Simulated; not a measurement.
All-electron atom: Th0.25- in [Rn] 7s2 6d(up 2, down 0.25) (fractional occupations, a model configuration). Calculated with a radial shooting solver on a logarithmic mesh with Libxc functionals: scalar-relativistic Kohn-Sham, PBE, spin-polarised, spherical densities, point nucleus.

Local quantities along the radius. ELF = 1/(1 + alpha^2) is the electron localisation function; alpha = (tau - tau_W)/tau_unif compares the Pauli kinetic energy density with that of the uniform gas (summed over spins); 4 pi r^2 rho is in e/bohr; r v_xc is r times the local exchange-correlation potential of spin up (hartree bohr); -r V(r) is the screened charge that the Kohn-Sham potential of spin up presents (atomic units). tau is taken from the large components.

r (bohr)     ELF    alpha  4 pi r^2 rho   r v_xc   -r V(r)
0.0005596  1.000  0.01742         8.994  -0.1349     89.72
0.0007707  1.000  0.01912         14.01  -0.1486     89.58
0.001061   1.000  0.02159         21.51  -0.1683     89.39
0.001462   0.999  0.02535         32.35  -0.1959     89.13
0.002029   0.999  0.03149         47.76  -0.2334     88.76
0.002794   0.998  0.04163         67.17  -0.2789     88.27
0.003848   0.996  0.06003         89.64  -0.3317     87.62
0.005299   0.991  0.09685         111.4  -0.3885     86.74
0.007298   0.969   0.1793         126.3  -0.4430     85.58
0.01005    0.872   0.3826         128.2  -0.4869     84.05
0.01395    0.569   0.8707         118.7  -0.5165     82.02
0.01921    0.339    1.397         114.2  -0.5431     79.47
0.02646    0.461    1.081         134.0  -0.6477     76.30
0.03644    0.711   0.6381         167.9  -0.8079     72.39
0.05018    0.693   0.6660         170.9  -0.8959     67.59
0.0691     0.391    1.247         142.3  -0.8955     61.88
0.09592    0.484    1.033         151.5   -1.044     55.19
0.1321     0.708   0.6426         165.3   -1.238     47.96
0.1819     0.394    1.239         114.6   -1.158     40.17
0.2505     0.465    1.073         108.5   -1.300     32.29
0.345      0.715   0.6312         111.9   -1.511     24.78
0.4751     0.396    1.234         57.81   -1.290     18.30
0.6543     0.493    1.014         37.37   -1.287     13.15
0.9083     0.604   0.8095         25.34   -1.292     8.932
1.251      0.348    1.370         12.11   -1.093     5.804
1.723      0.599   0.8189         7.478   -1.123     3.718
2.372      0.447    1.113         3.698   -1.029     2.243
3.267      0.301    1.525         1.680  -0.9219     1.318
4.499      0.475    1.052        0.8099  -0.8445    0.8003
6.245      0.343    1.385        0.2273  -0.6013    0.3885
8.6        0.051    4.313       0.03060  -0.4244    0.1779
11.84      0.001    32.02      0.001580  -0.1987  -0.05115

On this mesh the ELF has minima near r = 0.019, 0.081, 0.21, 0.56, 1.3, 3.3 bohr, which separate the shells, and maxima near 0.043 (0.74), 0.13 (0.71), 0.34 (0.72), 0.77 (0.65), 1.7 (0.60), 4.5 (0.47).

Cost: the run behind this needed 0.35 s of wall time on one thread of Arm Neoverse V2. The host was shared with other jobs.
